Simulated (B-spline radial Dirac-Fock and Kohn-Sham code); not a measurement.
Z = 108 (hassium), transition energy 467 keV. Model: a Dirac-Hartree-Slater potential of the neutral atom with a Latter tail (no hole, which puts coefficients of high multipoles low close above an edge), finite nucleus with surface currents. Program: a radial atomic solver. Subshells that would emit electrons below 1 keV are left out.

Task: A pure transition shows α(K) = 0.974, L1/L2 = 5.10 and L1/L3 = 465. What is its multipolarity?
A. E1
B. M4
C. E4
D. E3
E. M3
F. E2
G. M2
H. M1

Result: H. For comparison, α(K), L1/L2, L1/L3 are E1 0.0192, 2.73, 7.93; E2 0.0584, 0.441, 2.57; E3 0.137, 0.291, 2.58; E4 0.276, 0.237, 2.41; M2 1.83, 4.69, 22.4; M3 2.82, 3.61, 4.47; M4 4.39, 2.92, 1.84.

Run: 1.5 s of CPU time on 1 thread of AMD EPYC 9R45 (shared host), peak memory 0.55 GiB.

Values without a named source are computed, but for edge energies of neutral atoms, which are taken from tables.
